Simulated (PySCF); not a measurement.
Isomers of [C7H12P]+ (charge +1), mass 127.068 u with the commonest isotopes. Level of theory: PBE0-D3(BJ)/def2-SVP geometry optimisation, gas phase (PySCF 2.14.0). One conformer each, none proved a minimum here; rigid rotors.

Question: Order these by out-of-plane moment Σ m c² = (Ia + Ib − Ic)/2, largest first.
A. `[CH:1]#[C:2][CH2:3][P@H+:4]([CH3:5])[CH2:6][CH:7]=[CH2:8]` (charge +1) with C2–C3–P4–C5 63°, C3–P4–C6–C7 -51°, P4–C6–C7–C8 -100°
B. `C[C@H]1C=C[P@H+](C)C=C1`
C. `[CH2:1]=[CH:2][P+:3]([CH3:4])([CH3:5])[C:6]#[C:7][CH3:8]` (charge +1) with C1–C2–P3–C4 -120°
D. `[CH2:1]=[CH:2][C:3]1=[C:4]([CH3:5])[PH2+:6][CH2:7][CH2:8]1` (charge +1) with C1–C2–C3–C4 179°, C3–C4–P6–C7 -7°, C4–P6–C7–C8 11°, P6–C7–C8–C3 -13°, C2–C3–C8–C7 -172°
E. `[CH2:1]=[CH:2][C:3]1=[CH:4][CH2:5][CH2:6][P@@H+:7]1[CH3:8]` (charge +1) with C1–C2–C3–C4 -177°, C3–C4–C5–C6 -11°, C4–C5–C6–P7 17°, C5–C6–P7–C8 104°, C2–C3–P7–C6 -172°
F. `[CH2:1]=[CH:2][P+:3]1([CH3:4])[CH2:5][CH:6]=[CH:7][CH2:8]1` (charge +1) with C1–C2–P3–C4 162°

Answer: F (77.44 u·Å²), C (73.16 u·Å²), A (55.59 u·Å²), E (31.17 u·Å²), B (27.16 u·Å²), D (7.63 u·Å²).

Question: Order these by rotational constant B, smallest first.
A. `[CH2:1]=[CH:2][P+:3]([CH3:4])([CH3:5])[C:6]#[C:7][CH3:8]` (charge +1) with C1–C2–P3–C4 -120°
B. `[CH:1]#[C:2][CH2:3][P@H+:4]([CH3:5])[CH2:6][CH:7]=[CH2:8]` (charge +1) with C2–C3–P4–C5 63°, C3–P4–C6–C7 -51°, P4–C6–C7–C8 -100°
C. `[CH2:1]=[CH:2][C:3]1=[CH:4][CH2:5][CH2:6][P@@H+:7]1[CH3:8]` (charge +1) with C1–C2–C3–C4 -177°, C3–C4–C5–C6 -11°, C4–C5–C6–P7 17°, C5–C6–P7–C8 104°, C2–C3–P7–C6 -172°
D. `[CH2:1]=[CH:2][C:3]1=[C:4]([CH3:5])[PH2+:6][CH2:7][CH2:8]1` (charge +1) with C1–C2–C3–C4 179°, C3–C4–P6–C7 -7°, C4–P6–C7–C8 11°, P6–C7–C8–C3 -13°, C2–C3–C8–C7 -172°

Answer: A (1094 MHz), B (1201 MHz), D (1385 MHz), C (1546 MHz).

Question: Order these by rotational constant C, smallest first.
A. `[CH2:1]=[CH:2][C:3]1=[CH:4][CH2:5][CH2:6][P@@H+:7]1[CH3:8]` (charge +1) with C1–C2–C3–C4 -177°, C3–C4–C5–C6 -11°, C4–C5–C6–P7 17°, C5–C6–P7–C8 104°, C2–C3–P7–C6 -172°
B. `[CH:1]#[C:2][CH2:3][P@H+:4]([CH3:5])[CH2:6][CH:7]=[CH2:8]` (charge +1) with C2–C3–P4–C5 63°, C3–P4–C6–C7 -51°, P4–C6–C7–C8 -100°
C. `C[C@H]1C=C[P@H+](C)C=C1`
D. `[CH2:1]=[CH:2][P+:3]1([CH3:4])[CH2:5][CH:6]=[CH:7][CH2:8]1` (charge +1) with C1–C2–P3–C4 162°

Answer: B (924.7 MHz), C (993.7 MHz), A (1067 MHz), D (1276 MHz).

| SMILES | point group | Ia (u·Å²) | Ib (u·Å²) | Ic (u·Å²) | κ | μa (D) | μb (D) | μc (D) |
| --- | --- | --- | --- | --- | --- | --- | --- | --- |
| C#CC[P@H+](C)CC=C | C1 | 236.90 | 420.80 | 546.52 | -0.54 | 0.41 | 2.87 | 0.27 |
| C=CC1=CCC[P@@H+]1C | C1 | 209.06 | 326.91 | 473.64 | -0.29 | 1.82 | 1.82 | 0.09 |
| C[C@H]1C=C[P@H+](C)C=C1 | Cs | 138.57 | 424.35 | 508.59 | -0.85 | 2.08 | 0.00 | 0.06 |
| C=C[P+]1(C)CC=CC1 | C1 | 221.97 | 328.87 | 395.97 | -0.48 | 1.22 | 0.88 | 0.07 |
| C=C[P+](C)(C)C#CC | – | 239.34 | 461.77 | 554.79 | -0.69 | 0.29 | 0.57 | 0.02 |
| C=CC1=C(C)[PH2+]CC1 | – | 195.49 | 365.00 | 545.22 | -0.45 | 3.26 | 1.03 | 0.11 |

Cost: 6 timed runs behind this (PBE0-D3(BJ)/def2-SVP geometry optimisation; inputs of 20 atoms) took 1.7 to 3 min of wall time each (median 2.1 min), on one thread of various Arm Neoverse and Intel Xeon processors. The hosts were shared, so the times are rough.
